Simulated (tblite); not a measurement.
C4H8Si.
Cartesian coordinates in Å at the GFN2-xTB level; atoms count from 1:
```xyz
13
C4H8Si angstrom
C      2.513    1.404   -0.336
C      1.808    0.431   -0.372
Si     0.701   -1.053   -0.417
C     -0.844   -0.664    0.629
C     -1.607    0.558    0.131
H      3.135    2.253   -0.305
H      1.424   -2.196    0.155
H      0.326   -1.305   -1.814
H     -0.553   -0.502    1.669
H     -1.513   -1.528    0.630
H     -2.482    0.752    0.750
H     -1.943    0.411   -0.893
H     -0.970    1.440    0.155
```

Computed with GFN2-xTB (tblite): harmonic, unscaled wavenumbers at the GFN2-xTB geometry, gas phase. This tight-binding method is rough: wavenumbers can miss measured ones by several per cent, in bad cases by 10 to 20. Modes of hydrogen on silicon can be 10 to 20 % off. One conformer, not necessarily the lowest.

Harmonic wavenumbers (cm⁻¹): 55.7, 106.0, 213.4, 227.4, 242.0, 310.1, 484.8, 565.4, 640.8, 655.1, 683.0, 684.0, 723.8, 768.3, 779.7, 982.8, 1022.8, 1078.9, 1245.1, 1294.0, 1421.2, 1488.0, 1511.8, 1514.3, 2206.4, 2207.4, 2217.7, 2961.6, 2978.9, 3007.8, 3023.5, 3030.9, 3350.0.

A = 5969, B = 2475, C = 1907 MHz; mass 84.040 u (most abundant isotopes); point group C1, symmetry number 1.

Problem. Zero-point energy?

Solution. ½Σν̃ = 21841 cm⁻¹ = 62.45 kcal/mol.

Problem. Entropy at 200 K, 1 bar (ideal gas, RRHO, classical rotation)?

Solution. Translation 37.24, rotation 25.65, vibration 11.86: S = 74.7 cal/(mol K).

Problem. And Cp and H(200 K) − H(0)?

Solution. Cp = 21.88 cal/(mol K), of which vibrations give 13.93 (their classical limit is 33 R = 65.6); H(200 K) − H(0) = 2.93 kcal/mol without the zero-point energy, 1.34 from vibrations.

Problem. Blend soft modes into free rotors: weight 1/[1 + (100 cm⁻¹/ν̃)⁴] for the oscillator and the rest for a rotor with moment μB/(μ + B), μ = h/(8π²ν), B = 10⁻⁴⁴ kg m². What vibrational entropy results?

Solution. 11.12 cal/(mol K) in place of 11.86, which changes −T·S at 200 K by +0.15 kcal/mol.

Problem. Which modes carry the vibrational entropy at 200 K?

Solution. 55.7 cm⁻¹: 3.82; 106.0 cm⁻¹: 2.57; 213.4 cm⁻¹: 1.32; 227.4 cm⁻¹: 1.22; 242.0 cm⁻¹: 1.12; 310.1 cm⁻¹: 0.76 cal/(mol K); the other 27 give 1.05 together.

Problem. How do the functions run with temperature in this model?

Solution. 
```json
{"T (K)": "50", "S (cal/(mol K))": "53.6", "Cp (cal/(mol K))": "10.9", "H − H(0) (kcal/mol)": "0.46", "G − H(0) (kcal/mol)": "-2.22", "ln q(vib)": "0.28"}
{"T (K)": "100", "S (cal/(mol K))": "62.3", "Cp (cal/(mol K))": "14.8", "H − H(0) (kcal/mol)": "1.10", "G − H(0) (kcal/mol)": "-5.14", "ln q(vib)": "0.97"}
{"T (K)": "298.15", "S (cal/(mol K))": "84.8", "Cp (cal/(mol K))": "28.8", "H − H(0) (kcal/mol)": "5.42", "G − H(0) (kcal/mol)": "-19.86", "ln q(vib)": "4.28"}
{"T (K)": "373.15", "S (cal/(mol K))": "91.8", "Cp (cal/(mol K))": "33.4", "H − H(0) (kcal/mol)": "7.76", "G − H(0) (kcal/mol)": "-26.48", "ln q(vib)": "5.57"}
{"T (K)": "500", "S (cal/(mol K))": "102.5", "Cp (cal/(mol K))": "39.9", "H − H(0) (kcal/mol)": "12.42", "G − H(0) (kcal/mol)": "-38.82", "ln q(vib)": "7.76"}
{"T (K)": "750", "S (cal/(mol K))": "120.5", "Cp (cal/(mol K))": "49.1", "H − H(0) (kcal/mol)": "23.63", "G − H(0) (kcal/mol)": "-66.77", "ln q(vib)": "11.86"}
{"T (K)": "1000", "S (cal/(mol K))": "135.6", "Cp (cal/(mol K))": "55.5", "H − H(0) (kcal/mol)": "36.76", "G − H(0) (kcal/mol)": "-98.84", "ln q(vib)": "15.65"}
```

q(vib) and H(0) count from the zero-point level.

Hindered rotation and anharmonicity are outside this model. Other conformers, if any are populated, would add a mixing term that is left out. The structure is chiral; the term R ln 2 for an equal mix with its mirror image is left out.

The run took 0.3 s on Arm Neoverse V1, one thread, shared host with 32 logical CPUs at a one-minute load of 24. The figure is for the frequency step alone.
